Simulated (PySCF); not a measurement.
## Finite-field polarisability of Co²⁺ (cobalt, charge +2)

[Ar] 3d7, high-spin 4F determinant. All numbers are calculated (PySCF 2.14, the spin-free X2C one-electron Hamiltonian (Gaussian nucleus), in aug-cc-pVDZ-DK (7s6p4d2f, 59 functions)). Frozen: [Ar]. Energy changes in a uniform field (μhartree):

```json
{"axis": "x", "F (au)": "0.0083", "HF": "-100.656", "MP2": "-112.621", "CCSD": "-111.409", "CCSD(T)": "-112.587"}
{"axis": "x", "F (au)": "0.0166", "HF": "-402.776", "MP2": "-450.721", "CCSD": "-445.872", "CCSD(T)": "-450.601"}
{"axis": "y", "F (au)": "0.0083", "HF": "-100.656", "MP2": "-112.621", "CCSD": "-111.409", "CCSD(T)": "-112.587"}
{"axis": "y", "F (au)": "0.0166", "HF": "-402.776", "MP2": "-450.721", "CCSD": "-445.872", "CCSD(T)": "-450.601"}
{"axis": "z", "F (au)": "0.0083", "HF": "-100.664", "MP2": "-112.633", "CCSD": "-111.421", "CCSD(T)": "-112.600"}
{"axis": "z", "F (au)": "0.0166", "HF": "-402.899", "MP2": "-450.921", "CCSD": "-446.082", "CCSD(T)": "-450.821"}
```

(1) Derive α along x at CCSD(T) from the two fields.

(2) And the mean polarisability at each level?

A double-zeta set is small for polarisabilities.

## Answers

(1) With ΔE = −αF²/2 − γF⁴/24, α = −(16 ΔE(F) − ΔE(2F))/(6F²) = 3.268 bohr³.

(2) HF 2.922, MP2 3.269, CCSD 3.234, CCSD(T) 3.268 bohr³.
